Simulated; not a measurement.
C24H8N16Ni⁻, that is Ni tetrapyrazinoporphyrazine with one electron more. The state is a doublet with charge -1. Geometry r2SCAN-D4/def2-SVP, that of the neutral singlet.

```xyz
49

C     1.2132    6.2278   -0.7440
C     0.1274    6.1697   -1.6526
N    -0.5508    5.0512   -1.9116
C    -0.1008    3.9985   -1.2281
C     0.9723    4.0561   -0.3298
N     1.6562    5.1695   -0.0645
C     1.1420    2.7094    0.1997
N     2.0716    2.4187    1.0764
C     2.2080    1.2006    1.5395
N     1.4647    0.0781    1.2226
C     1.9756   -0.9768    1.9566
N     1.5755   -2.2245    1.9667
C     0.5716   -2.6194    1.2230
N    -0.1983   -1.8650    0.3564
C    -1.1390   -2.7103   -0.2034
N    -2.0720   -2.4183   -1.0759
C    -2.2100   -1.1997   -1.5372
N    -1.4636   -0.0782   -1.2240
C    -1.9749    0.9768   -1.9578
N    -1.5716    2.2234   -1.9717
C    -0.5659    2.6177   -1.2299
N     0.2018    1.8640   -0.3608
C    -3.0919    0.5158   -2.7719
N    -3.8663    1.1933   -3.6199
C    -4.8005    0.4339   -4.1933
C    -4.9502   -0.9495   -3.9254
N    -4.1706   -1.6188   -3.0756
C    -3.2398   -0.8517   -2.5073
C    -0.9665   -4.0579    0.3230
N    -1.6503   -5.1714    0.0577
C    -1.2051   -6.2303    0.7349
C    -0.1175   -6.1726    1.6415
N     0.5604   -5.0540    1.9005
C     0.1084   -4.0009    1.2190
C     3.0879   -0.5145    2.7763
N     3.8597   -1.1915    3.6270
C     4.7890   -0.4308    4.2063
C     4.9369    0.9533    3.9412
N     4.1600    1.6221    3.0884
C     3.2339    0.8537    2.5144
H     1.7294    7.1810   -0.5762
H    -0.1878    7.0784   -2.1799
H    -5.4760    0.9248   -4.9045
H    -5.7406   -1.5174   -4.4313
H    -1.7210   -7.1836    0.5669
H     0.1990   -7.0816    2.1674
H     5.4621   -0.9211    4.9203
H     5.7232    1.5224    4.4522
Ni    0.0013   -0.0003   -0.0016
```

Single mean-field runs in def2-TZVP are fitted with def2-universal-jkfit. At PBE-D4/def2-TZVP the gap within one spin of the charge -1 doublet nearly closes, so an electron or hole may be smeared out by delocalisation error.

Q: Estimate the α-spin orbital energies around the gap (eV) with PBE-D4/def2-TZVP, r2SCAN-D4/def2-TZVP, PBE0-D4/def2-TZVP.

A: 
| orbital | PBE-D4/def2-TZVP | r2SCAN-D4/def2-TZVP | PBE0-D4/def2-TZVP |
| --- | --- | --- | --- |
| HOMO−5 | -3.20 | -3.49 | -4.75 |
| HOMO−4 | -3.18 | -3.39 | -4.75 |
| HOMO−3 | -3.18 | -3.35 | -4.70 |
| HOMO−2 | -3.05 | -3.19 | -4.67 |
| HOMO−1 | -2.72 | -2.80 | -3.32 |
| HOMO | -1.09 | -1.15 | -1.60 |
| LUMO | -1.05 | -1.00 | -0.44 |
| LUMO+1 | -0.86 | -0.68 | 0.41 |
| LUMO+2 | -0.40 | -0.34 | 0.56 |
| LUMO+3 | -0.31 | -0.23 | 0.68 |
| LUMO+4 | -0.17 | -0.09 | 0.71 |
| LUMO+5 | -0.16 | -0.08 | 0.94 |
| β HOMO | -2.61 | -2.61 | -2.94 |
| β LUMO | -1.03 | -1.02 | -0.52 |

Wall time of the runs with 49 atoms in the input: PBE-D4/def2-TZVP single point, 33 s; r2SCAN-D4/def2-TZVP single point, 34 s; PBE0-D4/def2-TZVP single point, 65 s. They ran on one NVIDIA H100 GPU, with 4 threads of AMD EPYC 7R13. Launch command: `dft run in.yaml --threads 4 --pin off --events-out ev --progress --plain --max-ram 66560MiB --backend cuda --devices 0, --max-vram 37GiB`. This isn't a like-for-like benchmark. The hosts and some GPUs were shared, and the program was a development build.
